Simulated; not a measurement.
Spin states of InF, started from a rough parent molecule geometry. Each multiplicity (1, 3) was relaxed separately, from its own PBE0/def2-TZVP with def2 ECPs geometry; that of the singlet:

```xyz
2

In    -0.5325    -0.4335    -0.7228
F      0.5325     0.4335     0.7228
```

Charge 0. Energies are electronic, without zero-point terms. Runs at multiplicity 5 are not shown (unconverged, doubtful or too high), so this orders the listed states alone. The multiplicity alone is fixed; the spatial state is the one that the search reached.

Question: Which multiplicity is lowest with frozen-core CCSD(T)/def2-TZVP with def2 ECPs (restricted for the singlet, unrestricted otherwise), and by how much?

Answer: Singlet < triplet. The singlet lies lowest; the triplet follows 87.2 kcal/mol above it.

```json
[
 {"state": "singlet", "ΔE (kcal/mol)": "0.0", "<S²> of the reference": "0.00", "point group": "C∞v", "bonding": "same bonds", "Hessian": "minimum"},
 {"state": "triplet", "ΔE (kcal/mol)": "87.2", "<S²> of the reference": "2.01", "point group": "C∞v", "bonding": "same bonds", "Hessian": "minimum"}
]
```

- singlet: Bonds (Å): In1–F2 1.988.
- triplet: Bond lengths (Å): In1–F2 1.951.

Frozen orbitals beyond the core potentials: 5. Spin–orbit coupling is left out, which matters for heavy atoms.
